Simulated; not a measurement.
AlCl2(OMe) (CH3AlCl2O). The state is a singlet with charge 0. Geometry r2SCAN-D4/def2-SVP.

```xyz
8

Al    0.397    0.705   -1.307
Cl    2.462    0.887   -1.035
Cl   -0.497    1.418   -3.047
O    -0.571   -0.014   -0.142
C    -0.462   -0.620    1.117
H    -0.850   -1.652    1.076
H    -1.062   -0.065    1.859
H     0.582   -0.659    1.480
```

LC-ωPBE has ω = 0.4 bohr⁻¹.

**Question.** Estimate the orbital energies around the gap (eV) with LDA (SPW92)/def2-TZVP, PBE-D4/def2-SVP, r2SCAN-D4/def2-TZVPD, BHLYP-D4/def2-TZVP, LC-ωPBE/def2-TZVP.

**Answer.** 
```
orbital  LDA (SPW92)/def2-TZVP  PBE-D4/def2-SVP  r2SCAN-D4/def2-TZVPD  BHLYP-D4/def2-TZVP  LC-ωPBE/def2-TZVP
 HOMO−9                 -11.18           -10.95                -11.49              -14.40             -15.89
 HOMO−8                 -11.18           -10.93                -11.48              -14.37             -15.85
 HOMO−7                 -10.61           -10.30                -10.86              -13.31             -14.89
 HOMO−6                  -9.59            -9.31                 -9.89              -12.16             -13.70
 HOMO−5                  -8.69            -8.36                 -8.95              -11.27             -12.92
 HOMO−4                  -8.51            -8.15                 -8.76              -11.11             -12.74
 HOMO−3                  -8.27            -7.88                 -8.54              -10.80             -12.41
 HOMO−2                  -8.06            -7.71                 -8.32              -10.65             -12.20
 HOMO−1                  -7.32            -6.99                 -7.54              -10.23             -11.57
   HOMO                  -7.26            -6.92                 -7.46              -10.11             -11.50
   LUMO                  -2.10            -1.57                 -1.51               -0.11               1.30
 LUMO+1                  -1.51            -1.03                 -0.91                0.34               1.63
 LUMO+2                   0.34             1.00                  0.57                1.91               3.35
 LUMO+3                   0.75             1.64                  1.00                2.62               3.99
 LUMO+4                   1.38             2.11                  1.06                3.11               4.52
 LUMO+5                   2.04             2.85                  1.45                3.94               5.35
```

Run times: 5 timed runs behind this (inputs of 8 atoms) took 0.75 to 4.4 s of wall time each (median 1.8 s), on 4 threads of Arm Neoverse V2. Of these: PBE-D4/def2-SVP single point, 0.75 s; LC-wPBE/def2-TZVP single point, 1.8 s; BHLYP-D4/def2-TZVP single point, 2.2 s; r2SCAN-D4/def2-TZVPD single point, 4.4 s. Launch command: `dft run in.yaml --threads 4 --pin off --events-out ev --progress --plain --max-ram 3916MiB`. Each time covers all that its run computed. The hosts were shared, and the program was a development build.
